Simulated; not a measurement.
Question: The mean radii <r> (bohr) of the occupied orbitals of an atom or ion are listed with their occupations. All-electron calculation, Dirac Kohn-Sham, LB94 model potential, spin-unpolarised, spherical densities, finite nucleus; Fermi nuclear charge, rms radius of each element as measured or else 0.836 A^(1/3) + 0.57 fm. Program: a radial shooting solver on a logarithmic mesh with Libxc functionals.

orbital  occ.      <r>
1s1/2       2  0.01239
2s1/2       2  0.05107
2p1/2       2  0.04089
2p3/2       4  0.05197
3s1/2       2   0.1323
3p1/2       2   0.1236
3p3/2       4   0.1426
3d3/2       4   0.1225
3d5/2       6   0.1279
4s1/2       2   0.2701
4p1/2       2   0.2649
4p3/2       4   0.2945
4d3/2       4   0.2815
4d5/2       3   0.2894

Name the element and its charge. Open shells, if any, fill j = l - 1/2 first.

Answer: Z = 98, californium, charge +55: Cf55+ in [Kr] 4d7. The 1s radius gives Z: for a bare nucleus <r> = (2 gamma + 1)/(2Z) with gamma = sqrt(1 - (Z/c)^2), 0.01223 bohr for Z = 98, and screening makes it slightly larger (0.01239 here). The occupations add up to 43, and the charge is Z minus that.

The run behind this took 0.13 s (wall time) on one thread (processor not recorded).
